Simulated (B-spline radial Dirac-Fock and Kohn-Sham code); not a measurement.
Electron momentum distribution of Sg: Compton profiles

System: atomic seaborgium in the configuration [Rn] 5f14 6d4 7s2 (predicted ground configuration).

Input file task.json (cfg lists n, l and occupation; rrms is the nuclear radius in fm):

```json
{"items": [{
  "Z": 106,
  "q": 0,
  "cfg": [[1, 0, 2], [2, 0, 2], [2, 1, 6], [3, 0, 2], [3, 1, 6], [3, 2, 10], [4, 0, 2], [4, 1, 6], [4, 2, 10], [4, 3, 14], [5, 0, 2], [5, 1, 6], [5, 2, 10], [5, 3, 14], [6, 0, 2], [6, 1, 6], [6, 2, 4], [7, 0, 2]],
  "A": 269,
  "rrms": 5.9666,
  "do": ["scatter"],
  "s": [0.0, 0.05, 0.1, 0.15, 0.2, 0.25, 0.3, 0.35, 0.4, 0.45, 0.5, 0.6, 0.7, 0.8, 0.9, 1.0, 1.1, 1.2, 1.4, 1.6, 1.8, 2.0, 2.5, 3.0, 3.5, 4.0, 5.0, 6.0],
  "pz": [0, 0.1, 0.2, 0.3, 0.4, 0.5, 0.6, 0.8, 1.0, 1.2, 1.4, 1.6, 1.8, 2.0, 2.5, 3.0, 4.0, 5.0, 7.0, 10.0, 15.0, 20.0, 30.0, 40.0, 60.0, 100.0],
  "hv_scatter": [1000, 2000, 5000, 8047.8, 10000, 17479.3, 20000, 30000, 50000, 100000, 200000, 500000, 1000000]
}]}
```

Launch: `python xray_run.py task.json out`

Model: the impulse approximation on Dirac-Fock densities. Program: a radial atomic solver. pz is in atomic units of momentum; subshell profiles are per electron, for a selection of subshells; open shells are spread over both j values by their weights.

```tsv
pz	J total	J 3p3/2	J 4p1/2	J 5s1/2	J 7s1/2
0.3	11.58	0.0317	0.0563	0.173	0.673
0.4	10.95	0.0317	0.0563	0.171	0.402
0.5	10.43	0.0317	0.0563	0.168	0.219
0.6	10.03	0.0317	0.0563	0.165	0.118
0.8	9.339	0.0317	0.0563	0.157	0.0562
1	8.660	0.0317	0.0563	0.147	0.0528
1.2	7.977	0.0317	0.0562	0.136	0.0484
1.4	7.346	0.0317	0.0562	0.124	0.0375
1.6	6.807	0.0317	0.0561	0.112	0.0255
1.8	6.367	0.0317	0.0560	0.0998	0.0158
2	6.015	0.0317	0.0559	0.0879	0.00956
2.5	5.365	0.0316	0.0553	0.0614	0.00413
3	4.824	0.0316	0.0543	0.0418	0.00383
4	3.740	0.0313	0.0510	0.0233	0.00245
5	2.841	0.0309	0.0457	0.0206	0.000885
7	1.902	0.0291	0.0313	0.0166	0.000459
10	1.281	0.0239	0.0123	0.00456	0.000165
15	0.6754	0.0127	0.00420	0.00266	5.98e-05
20	0.3931	0.00503	0.00379	0.00101	2.53e-05
30	0.1633	0.00145	0.000929	0.000273	5.79e-06
40	0.08104	0.00135	0.000248	0.000177	3.86e-06
60	0.02748	0.000584	0.000197	1.91e-05	< 1e-6
100	0.007047	6.09e-05	4.95e-05	7.65e-06	< 1e-6
```

Question: What is the peak value J(0), and which subshell contributes most to it?

Answer: J(0) = 13.06. The 7s1/2 subshell gives the largest part, 21 %.

Mean momentum ⟨p⟩ by subshell (a.u.): 1s1/2 152, 2s1/2 53.6, 2p1/2 68.5, 2p3/2 49.0, 3s1/2 25.6, 3p1/2 30.3, 3p3/2 24.5, 3d3/2 29.4, 3d5/2 27.9, 4s1/2 13.8, 4p1/2 15.5, 4p3/2 13.2, 4d3/2 14.9, 4d5/2 14.3, 4f5/2 16.0, 4f7/2 15.7, 5s1/2 7.27, 5p1/2 7.87, 5p3/2 6.73, 5d3/2 7.01, 5d5/2 6.71, 5f5/2 6.05, 5f7/2 5.89, 6s1/2 3.19, 6p1/2 3.26, 6p3/2 2.55, 6d3/2 1.87, 6d5/2 1.70, 7s1/2 0.841.

Values without a named source are computed, but for edge energies of neutral atoms, which are taken from tables.
